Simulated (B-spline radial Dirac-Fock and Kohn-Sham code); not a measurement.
Rn⁵⁺: input and output of one calculation

ΔSCF core binding energies without Breit or QED terms, calculated with a radial B-spline solver. Keys: rel is the Hamiltonian (dirac, or spin-free x2c and nr, where L3 and M5 stand for the whole 2p and 3d shells), method is hf or an exchange,correlation pair (spin-unpolarised, also for the hole states), nuc the nuclear model, radius_factor scales its radius, rmax is the box in bohr, h the logarithmic mesh step, order the B-spline order, points the quadrature points per cell, c_factor scales the speed of light, and damp, ndamp, maxit and tol steer the iteration. The run stops when the commutator error falls below 10·tol·max(1, Z/10), or the numerical noise floor, and the energy has settled to about 1e-8 Ha; the virial ratio is −V/T.

Input (task.json):

```json
{"items": [{"Z": 86, "q": 5, "cfg": [[1, 0, 2], [2, 0, 2], [2, 1, 6], [3, 0, 2], [3, 1, 6], [3, 2, 10], [4, 0, 2], [4, 1, 6], [4, 2, 10], [4, 3, 14], [5, 0, 2], [5, 1, 6], [5, 2, 10], [6, 0, 2], [6, 1, 1]], "A": 222, "rrms": 5.6915, "do": "settings", "holes": ["K", "L3", "M5"],
  "settings": [{"rel": "dirac", "method": "wc,pbe", "nuc": "fermi", "radius_factor": 2.0, "rmax": 45.0, "h": 0.18, "order": 8, "points": 10, "c_factor": 1.0, "maxit": 60, "damp": 0.5, "ndamp": 3, "tol": 1e-08}]}]}
```

Command: `python xray2_run.py task.json out`

Ground-state iterations:

```
iter   energy (Ha)        error
   1   -23581.74840690  1.94e+00
   2   -23585.91612138  2.28e-01
   3   -23587.21009260  4.93e-02
   4   -23587.28385549  1.52e-02
   5   -23587.29015297  6.25e-03
   6   -23587.29142854  7.75e-04
   7   -23587.29144026  1.80e-04
   8   -23587.29144144  1.02e-05
   9   -23587.29144144  7.44e-07
```

The ground state converged in 9 iterations, with total energy -23587.29144 Ha, virial ratio 1.84705 and highest orbital energy -53.85 eV. ΔSCF binding energies: K (1s) 98910.3 eV, L3 (2p3/2) 14675.0 eV, M5 (3d5/2) 2934.7 eV.
